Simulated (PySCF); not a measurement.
# Removal energies of Th⁷²⁺ from EOM-IP-GCCSD

Reference: closed-shell Th⁷²⁺, [Ar]; one electron is removed. Calculated with PySCF 2.14, two-component X2C-1e with screened spin-orbit coupling, an even-tempered Gaussian basis (17 s from 9.4 bohr⁻², ratio 2.6; 15 p from 12 bohr⁻², ratio 2.6; 5 d from 13 bohr⁻², ratio 2.8; 3 f from 190 bohr⁻², ratio 2.8); frozen [Ne]; the 64 highest virtual spinors dropped; of the others 54 kept and the rest restored at second order. No Breit or QED terms. Binding energies in eV.

```
level  Koopmans  second order  EOM-CCSD
3s1/2   10441.0       10429.4   10412.0
3p1/2   10145.6       10144.8   10144.6
3p3/2    9222.2        9223.6    9224.0
```

One-hole weights below 0.9, a sign of mixing with satellites: 3s1/2 (0.75).

For comparison, the ionisation energy of Th⁷²⁺ is 9220 ± 70 eV (theoretical estimate listed by NIST; NIST Atomic Spectra Database, ionization energies).
